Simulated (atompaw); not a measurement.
Building the PAW (atompaw) potential for Sc (Z = 21) (PBE, scalar-relativistic).

atompaw 4.2.0.5 was run on this input:

```
Sc 21
GGA-PBE scalarrelativistic loggrid 1500 logderivrange -6 5 276
4 4 3 0 0 0
4 1 0
3 2 1
0 0 0
c
c
v
v
c
v
v
v
2
2.20 1.85 2.20 1.25
n
n
y
0.05
n
bloechl besselshape
3 0 vpsmatchnc
PWSCFOUT
UPFDX 0.0125d0 UPFXMIN -7.d0 UPFZMESH 21.d0
END
```

Command:

```bash
atompaw < Sc.input > Sc.log
```

The program printed (summary file):

```
Completed calculations for Sc (AE)

 Exchange-correlation type: GGA, Perdew-Burke-Ernzerhof

 Radial integration grid is logarithmic
 r0 =   3.8866614E-04 h =   8.1619889E-03   n =      1500 rmax =   8.0000000E+01

 Scalar relativistic calculation

 AEatom converged in  45 iterations
   nz     =  21.00
   delta  =       2.893769532359E-16

 All Electron Orbital energies:
  n  l      occupancy      energy
  1  0      2.0000000E+00 -3.2319348E+02
  2  0      2.0000000E+00 -3.4862534E+01
  3  0      2.0000000E+00 -4.0452967E+00
  4  0      2.0000000E+00 -3.0745482E-01
  2  1      6.0000000E+00 -2.8536564E+01
  3  1      6.0000000E+00 -2.4713603E+00
  4  1      0.0000000E+00 -1.0783538E-01
  3  2      1.0000000E+00 -2.3764864E-01

 Total energy
   Total                    :    -1528.11280959188798

 ---
 Completed calculations for Sc (SC)

 Exchange-correlation type: GGA, Perdew-Burke-Ernzerhof

 Radial integration grid is logarithmic
 r0 =   3.8866614E-04 h =   8.1619889E-03   n =      1500 rmax =   8.0000000E+01

 Scalar relativistic calculation

 SCatom converged in   4 iterations
   nz     =  21.00
   delta  =       6.960128517600E-17

 Valence Electron Orbital energies:
  n  l      occupancy      energy
   3  0      2.0000000E+00 -4.0452967E+00
   4  0      2.0000000E+00 -3.0745481E-01
   3  1      6.0000000E+00 -2.4713603E+00
   4  1      0.0000000E+00 -1.0783538E-01
   3  2      1.0000000E+00 -2.3764864E-01

 Total energy
   Total                    :    -1528.11280959211058
   Valence                  :     -156.62371017810233

 PAW parameters:
       lmax =            2
         rc =    2.2046750059294316
        irc =         1060
   rc_shape =    1.8573400443839991
    rc_vloc =    2.2046750059294316
    rc_core =    1.2551681492813085
   Vloc: VPS match (norm-conservation) with l= 3;e=   0.0000E+00
   Projector type: Bloechl + Gram-Schmidt ortho.
   Bessel compensation charge shape zeroed at   1.8573E+00

 Number of basis functions     6
 No.   n  nodes  l      Energy         Cp coeff         Occ
  1    3    2    0   -0.4045297E+01 -0.5954307E+01  0.2000000E+01
  2    4    3    0   -0.3074548E+00 -0.8677899E+01  0.2000000E+01
  3    3    1    1   -0.2471360E+01 -0.9029534E+00  0.6000000E+01
  4    4    2    1   -0.1078354E+00 -0.1279520E+01  0.0000000E+00
  5    3    0    2   -0.2376486E+00  0.3074608E+01  0.1000000E+01
  6  999    1    2    0.5000000E-01  0.2893270E+02  0.0000000E+00

 Eigenvalues of overlap operator (in the basis of projectors):
    1        2.72711029E-02
    2        2.08013908E-01
    3        9.28868099E-01
    4        2.32491532E+00
    5        4.94978750E+00
    6        1.77311806E+01

 Orbital leakage outside PAW augmentation regions
   orb  is_core?  %out_of_sphere
   1 0    T           0.00
   2 0    T           0.00
   3 0    F           1.32
   4 0    F          89.43
   2 1    T           0.00
   3 1    F           3.39
   4 1    F          96.37
   3 2    F          29.13

 Summary of PAW energies
   Total valence energy     :   -156.62370481846955
   Smooth energy            :     16.55171732964342
   One center               :   -173.17542214811297
   Smooth kinetic           :     45.01656630128593
   Vloc energy              :    -20.76017845895297
   Smooth exch-corr         :    -17.97582955967768
   One-center xc            :    -59.76966171245456
```

The run took about 9.9 s on one core of a shared server CPU.
